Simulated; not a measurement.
Values are calculated unless marked as measured or tabulated.
Md19+, configuration [Hg] 5f2 (the NIST ground configuration). Code: a radial shooting solver on a logarithmic mesh with Libxc functionals. Model: Dirac Kohn-Sham, exchange-only PBE, spin-unpolarised, spherical densities, finite nucleus; open shells fill j = l - 1/2 first; Fermi nuclear charge, rms radius 5.89 fm (estimated from 0.836 A^(1/3) + 0.57 fm).

Normalised radial functions P(r) = r R(r) (large component), r in bohr:

```
   r/bohr * 5p3/2, o 5d3/2 (the largest magnitude, 1.53, reaches the edge; | marks zero, & curves that meet)
0.0007532                             &
 0.001142                             &
 0.001731                             &
 0.002624                             &
 0.003977                             o*
 0.006029                             o *
  0.00914                             o  *
  0.01385                             |o   *
    0.021                             | o     *
  0.03184                             |    o  *
  0.04865                             |  *    o
  0.07375                      *      |          o
   0.1118                  *          |     o
   0.1695                    o        |   *
   0.2569               o             |               *
   0.3894                       *     |    o
   0.5903  *                          |                        o
   0.8948              *              |                o
    1.356                           * |   o
    2.056                             &
    3.117                             &
```

5p3/2: eigenvalue -666.67 eV, 3 radial nodes at r = 0.0556, 0.156, 0.362 bohr, <r> = 0.633 bohr, 90 % of the charge inside 0.893 bohr. 5d3/2: eigenvalue -544.42 eV, 2 radial nodes at r = 0.134, 0.358 bohr, <r> = 0.672 bohr, 90 % of the charge inside 0.961 bohr.

Time and hardware: the run behind this needed 0.23 s on one thread (processor not recorded).
